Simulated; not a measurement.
An input meant for Cs₂F₃ (charge 0, doublet; scaled by 0.96; with a point charge).

```yaml
crystal:
  periodic: [false, false, false]
  atoms:
    - {symbol: Cs, position_ang: [-1.669554, 0.346072, 1.040173]}
    - {symbol: Cs, position_ang: [1.532509, -0.961742, -0.846771]}
    - {symbol: F, position_ang: [-0.253034, 1.052384, -1.158703]}
    - {symbol: F, position_ang: [0.781304, 1.315801, 0.414581]}
    - {symbol: h, position_ang: [-0.391234, -1.752524, 0.550710]}
basis:
  gaussian: {orbitals: def2-TZVP, final_grid: {core_spheres: 5, valence_spheres: 4, degree: 11}, point_charges: [{charge: -1.00, position_ang: [5.354, -0.001, -0.022]}]}
magnetization: {spin_polarized: true, initial_magnetization: 1}
hamiltonian: {xc: {name: rPW86-PBE}, dispersion: d3bj}
scf: {omitted_lower_state_checks: [starts]}
output: {forces: true}
```

```sh
$ dft run in.yaml --threads 4 --pin off --events-out ev --progress --plain --max-ram 3916MiB
```

It prints (some lines left out):

```
Error: YAML parse error: error: line 8 column 16: `h` is not an element symbol (H … Og, case-exact)
 6 |     - {symbol: F, position_ang: [-0.253034, 1.052384, -1.158703]}
 7 |     - {symbol: F, position_ang: [0.781304, 1.315801, 0.414581]}
 8 |     - {symbol: h, position_ang: [-0.391234, -1.752524, 0.550710]}
 9 | basis:
10 |   gaussian: {orbitals: def2-TZVP, final_grid: {core_spheres: 5, valence_spheres:…
```

(1) What is wrong with this run?

Answers

(1) An element symbol is wrong. The input was rejected before any iteration.

Time and hardware: the run behind this (5 atoms in its input) lasted 0.05 s of wall time on 4 threads of Arm Neoverse V1. The host was shared with other jobs. The program was a development build.
